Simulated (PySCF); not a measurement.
**Mayer bond orders and bond lengths**

Species: Cu(CNMe)(CN), C3H3CuN2 (singlet state).
Cartesian coordinates in Å at the PBE0-D3(BJ)/def2-SVP level; atoms count from 1:
```
atom  x, y, z in Å
Cu1    0.0220   -0.0013   -2.0836
C2     0.0188   -0.0057   -0.2353
N3     0.0156   -0.0090    0.9282
C4     0.0099   -0.0137    2.3350
H5    -1.0261   -0.0371    2.7018
H6     0.5064    0.8919    2.7115
H7     0.5447   -0.8998    2.7056
C8     0.0220    0.0021   -3.9621
N9     0.0195    0.0033   -5.1268
```

Bond orders from the PBE0/pcSseg-1 (pcSseg-2 on Cu) density (PySCF). Geometry: PBE0-D3(BJ)/def2-SVP; no solvent, vibrations or thermal averaging.

Question: Set the Mayer orders of the bonds beside their lengths.

Answer: 
```json
{"bond": "Cu1–C2", "length (Å)": "1.848", "Mayer order": "0.834"}
{"bond": "Cu1–C8", "length (Å)": "1.879", "Mayer order": "0.889"}
{"bond": "C2–N3", "length (Å)": "1.163", "Mayer order": "2.365"}
{"bond": "N3–C4", "length (Å)": "1.407", "Mayer order": "0.916"}
{"bond": "C4–H5", "length (Å)": "1.099", "Mayer order": "0.942"}
{"bond": "C4–H6", "length (Å)": "1.099", "Mayer order": "0.942"}
{"bond": "C4–H7", "length (Å)": "1.099", "Mayer order": "0.942"}
{"bond": "C8–N9", "length (Å)": "1.165", "Mayer order": "2.997"}
```

Bonds between the same two heavy elements. C–Cu: lowest Cu1–C2 (0.834, 1.848 Å), highest Cu1–C8 (0.889, 1.879 Å); in 1 of the 1 pairs the longer bond (by over 0.003 Å) has the higher order (by 0.02 or more). C–N: lowest N3–C4 (0.916, 1.407 Å), highest C8–N9 (2.997, 1.165 Å).

Question: Sum the orders of all bonds at each heavy atom with more than one neighbour.

Answer: Cu1 1.723, C2 3.199, N3 3.281, C4 3.742, C8 3.886. Orders between atoms that aren't bonded are not in these sums.

For a closed shell the Mayer order of atoms A and B is Σ (PS)μν (PS)νμ over the basis functions μ on A and ν on B, with P the density and S the overlap matrix.

Time and hardware: the PBE0/pcSseg-1 Cu:pcSseg-2 NMR shielding run behind this (9 atoms in its input) took 50 s (wall time) on one thread of Arm Neoverse N1, with a peak memory of 0.99 GiB. The host was shared with other jobs.
